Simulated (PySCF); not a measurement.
Cl$_{5}$W, doublet, at a GFN2-xTB geometry (such geometries of metal compounds can be far from the true shape) (the multiplicity is a formal guess) (core potentials on W).

The PySCF input:
```python
from pyscf import gto, scf

mol = gto.Mole()
mol.atom = '''
    W    -0.00000000   -0.00000000   -0.00000000
    Cl    1.86471109   -0.42629472   -1.13039827
    Cl    0.91139822   -0.99847101    1.87998987
    Cl   -0.91139822    0.99847101   -1.87998987
    Cl   -1.65420871   -1.48326246    0.01417471
    Cl   -0.21050239    1.90955718    1.11622355
'''
mol.basis = 'def2-svp'
mol.ecp = {'W': 'def2-svp'}
mol.spin = 1
mol.verbose = 4
mol.symmetry = True
mol.build()

mf = scf.UHF(mol)
mf = mf.density_fit(auxbasis='def2-universal-jkfit')
mf.kernel()
mf.analyze()
```

Task: Estimate the HOMO energy that DF-HF/def2-SVP (PySCF) returns for this input.

Result: -11.30 eV

Task: What total energy does DF-HF/def2-SVP give?

Result: -2363.334384 Ha

Task: Give the number of basis functions at the level DF-HF/def2-SVP.

Result: 122

Task: Predict the <S^2> from DF-HF/def2-SVP.

Result: 0.763

Task: Estimate the dipole moment that DF-HF/def2-SVP returns for this input.

Result: 0.42 D

The nuclei have D3h symmetry, for which a fully symmetric density has no dipole. Here the unpaired electron occupies only one of two degenerate W d orbitals, so the density keeps only C2v symmetry and a dipole appears.

These values belong to the state on which the SCF converged, which isn't shown to be the lowest.
